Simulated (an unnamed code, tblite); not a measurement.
Isomers of Li7H6 (doublet), found by a short tight-binding search and relaxed with PBE-D4/def2-TZVP in the unnamed code.

The xTB rows come from tblite. B3LYP takes the VWN-RPA correlation. Correlated methods freeze no core orbitals; core or outer-core shells of Li are correlated, in sets that lack core-valence functions.

Other spin states were run for one of them alone.

A:

```xyz
13

Li    0.301   -1.168    2.021
Li    2.052   -0.641   -0.243
Li   -1.837    2.188   -0.939
Li   -1.775   -0.501    0.410
Li    0.079    1.671    0.774
Li    0.567   -2.658   -0.244
Li    0.057   -0.077   -1.605
H    -1.657    0.454   -1.155
H    -0.682    0.237    1.668
H     1.618   -1.816    1.055
H     1.162    0.876   -0.454
H     1.090   -1.550   -1.532
H    -0.976    2.985    0.245
```

B:

```csv
atom,x (Å),y (Å),z (Å)
Li1,-0.903,1.131,1.544
Li2,0.874,-0.533,1.718
Li3,-1.915,-0.219,-0.310
Li4,2.063,0.441,-0.176
Li5,0.038,1.834,-0.667
Li6,0.507,-0.779,-1.716
Li7,-0.328,-2.075,0.257
H8,-0.967,-0.713,1.343
H9,-1.624,1.530,-0.064
H10,0.864,1.218,1.008
H11,1.305,-1.241,0.020
H12,-1.084,-1.479,-1.273
H13,1.170,0.886,-1.683
```

Q: Estimate which lies lowest at each level, and how far above it the others are (eV).

A: 
```
                 level     A     B
              GFN1-xTB  0.00  1.65
          HF/def2-TZVP  0.00  0.13
      PBE-D4/def2-TZVP  0.33  0.00
   r2SCAN-D4/def2-TZVP  0.23  0.00
    B3LYP-D4/def2-TZVP  0.27  0.00
     PBE0-D4/def2-TZVP  0.26  0.00
CAM-B3LYP-D4/def2-TZVP  0.17  0.00
         MP2/def2-TZVP  0.10  0.00
        CCSD/def2-TZVP  0.12  0.00
     CCSD(T)/def2-TZVP  0.15  0.00
```
Point groups (tolerance 0.1 Å): A not assigned, B C3v. Lower isomers may exist.

Timing: 14 timed runs behind this (inputs of 13 atoms), on 1 to 2 threads of Arm Neoverse V2. Among them: CCSD(T)/def2-TZVP single point in the unnamed code (2 runs), 1.7 min each on 2 threads. Each time covers all that its run computed. The hosts were shared with other jobs. The unnamed code was a development build.
